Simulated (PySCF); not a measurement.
**How methods differ on the ionisation energy of Db⁸⁵⁺**

Db⁸⁵⁺ [Ar] 3d2 (3F) → Db⁸⁶⁺ [Ar] 3d1 (2D), as a difference of total energies. Calculation: PySCF 2.14, in an uncontracted even-tempered set (16 s from 33 bohr⁻², ratio 2.5; 13 p from 43 bohr⁻², ratio 2.5; 7 d from 43 bohr⁻², ratio 2.5; 4 f from 150 bohr⁻², ratio 2.7; 3 g from 230 bohr⁻², ratio 2.7); scalar relativity by spin-free X2C-1e. Correlated levels: outer shells: [Ne] frozen; virtual orbitals above 40 to 60 times the deepest correlated orbital energy dropped. The calculations carry no spin-orbit coupling.

```tsv
method	ionisation energy (eV)
UHF	12270.8
LDA	12265.7
PBE	12268.7
PBE0	12269.6
r2SCAN	12272.6
PW91	12270.0
revPBE	12268.7
MP2 (outer shells)	12270.6
SCS-MP2 (outer shells)	12270.5
```

Spin-orbit coupling is strong in these open shells (close to jj coupling). The scalar numbers leave it out and a first-order estimate fails, so it can dominate the gap to the real levels.

Breit and QED terms and the two-electron picture change are absent.

For comparison: 12480 ± 220 eV (theoretical estimate listed by NIST; NIST Atomic Spectra Database, ionization energies).
